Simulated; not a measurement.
Reactions of CH8AlB2N, SMILES `B[CH]([AlH2])BN`.

Program: an electronic-structure code. Geometries: PBE0-D4/def2-TZVP. ΔE: electronic, gas phase. CBS: MP2 limit from def2 TZ/QZ plus the TZ coupled-cluster correction, frozen cores. This one scheme is used for every species. Functionals use def2-TZVPP. For Se outer-core shells are correlated without core-valence functions, which leaves a few kJ/mol of doubt a bond. Scalar relativity is left out up to krypton. One conformer a species, not always the lowest. Close contacts that the SMILES don't draw, and that count in the energies: H···Al 2.01 Å in `B[CH](B)[AlH2]`; H···B 1.32 Å in `CB[BH][AlH][NH2]`.

```json
{"reaction": "`B[CH]([AlH2])BN` + BH₃ → `B[CH](B)[AlH2]` + `BN`", "MP2/CBS(def2) (kJ/mol)": "-31", "ωB97X-V (kJ/mol)": "-30", "r2SCAN-D4 (kJ/mol)": "-35", "PBE-D4 (kJ/mol)": "-38", "CCSD(T)/CBS(def2) (kJ/mol)": "-32"}
{"reaction": "`B[CH]([AlH2])BN` + H₂ → `B[CH](B)[AlH2]` + NH₃", "MP2/CBS(def2) (kJ/mol)": "104", "ωB97X-V (kJ/mol)": "101", "r2SCAN-D4 (kJ/mol)": "106", "PBE-D4 (kJ/mol)": "106", "CCSD(T)/CBS(def2) (kJ/mol)": "98"}
{"reaction": "`B[CH]([AlH2])BN` + `BOCN` → `NBOCN` + `B[CH](B)[AlH2]`", "MP2/CBS(def2) (kJ/mol)": "20", "ωB97X-V (kJ/mol)": "21", "r2SCAN-D4 (kJ/mol)": "20", "PBE-D4 (kJ/mol)": "24", "CCSD(T)/CBS(def2) (kJ/mol)": "19"}
{"reaction": "`B[CH]([AlH2])BN` + `O[SiH2][AlH2]` → `[AlH2][O][SiH2][AlH2]` + `BCBN`", "MP2/CBS(def2) (kJ/mol)": "-104", "ωB97X-V (kJ/mol)": "-108", "r2SCAN-D4 (kJ/mol)": "-96", "PBE-D4 (kJ/mol)": "-83", "CCSD(T)/CBS(def2) (kJ/mol)": "-105"}
{"reaction": "`B[CH]([AlH2])BN` → `BC[N](B)[AlH2]`", "MP2/CBS(def2) (kJ/mol)": "78", "ωB97X-V (kJ/mol)": "69", "r2SCAN-D4 (kJ/mol)": "90", "PBE-D4 (kJ/mol)": "92", "CCSD(T)/CBS(def2) (kJ/mol)": "73"}
{"reaction": "`B[CH]([AlH2])BN` + H₂ → `BCBN` + `[AlH3]`", "MP2/CBS(def2) (kJ/mol)": "50", "ωB97X-V (kJ/mol)": "33", "r2SCAN-D4 (kJ/mol)": "54", "PBE-D4 (kJ/mol)": "56", "CCSD(T)/CBS(def2) (kJ/mol)": "41"}
{"reaction": "`B[CH]([AlH2])BN` + H₂Se → `NB[SeH]` + `B[CH2][AlH2]`", "MP2/CBS(def2) (kJ/mol)": "-29", "ωB97X-V (kJ/mol)": "-25", "r2SCAN-D4 (kJ/mol)": "-19", "PBE-D4 (kJ/mol)": "-17", "CCSD(T)/CBS(def2) (kJ/mol)": "-27"}
{"reaction": "`B[CH]([AlH2])BN` → `CB[BH][AlH][NH2]`", "MP2/CBS(def2) (kJ/mol)": "74", "ωB97X-V (kJ/mol)": "89", "r2SCAN-D4 (kJ/mol)": "73", "PBE-D4 (kJ/mol)": "66", "CCSD(T)/CBS(def2) (kJ/mol)": "76"}
{"reaction": "`B[CH]([AlH2])BN` + `BOC=N` → `N=COBN` + `B[CH](B)[AlH2]`", "MP2/CBS(def2) (kJ/mol)": "-17", "ωB97X-V (kJ/mol)": "-14", "r2SCAN-D4 (kJ/mol)": "-19", "PBE-D4 (kJ/mol)": "-18", "CCSD(T)/CBS(def2) (kJ/mol)": "-16"}
{"reaction": "`B[CH]([AlH2])BN` + `BN` → `NBN` + `B[CH](B)[AlH2]`", "MP2/CBS(def2) (kJ/mol)": "30", "ωB97X-V (kJ/mol)": "32", "r2SCAN-D4 (kJ/mol)": "31", "PBE-D4 (kJ/mol)": "34", "CCSD(T)/CBS(def2) (kJ/mol)": "30"}
```

Largest T1 diagnostic: 0.015, for `BOC=N`.

Wall times of runs on species here (2 to 13 atoms): PBE-D4/def2-TZVPP single point (20 runs), 0.1 to 4.5 s each; PBE0-D4/def2-TZVPP single point (20 runs), 0.05 to 5.5 s each; r2SCAN-D4/def2-TZVPP single point (20 runs), 0.2 to 8 s each; PBE0-D4/def2-TZVP relaxation (20 runs), 0.15 to 88 s each; CCSD(T)/def2-TZVPP single point (20 runs), 0.1 s to 7.7 min each; PBE0-D4/def2-TZVP vibrational analysis (19 runs), 0.15 s to 3 min each. They ran on 2 to 4 threads of various AMD EPYC and Arm Neoverse processors (where recorded). Some hosts were shared with other jobs. The program was a development build.
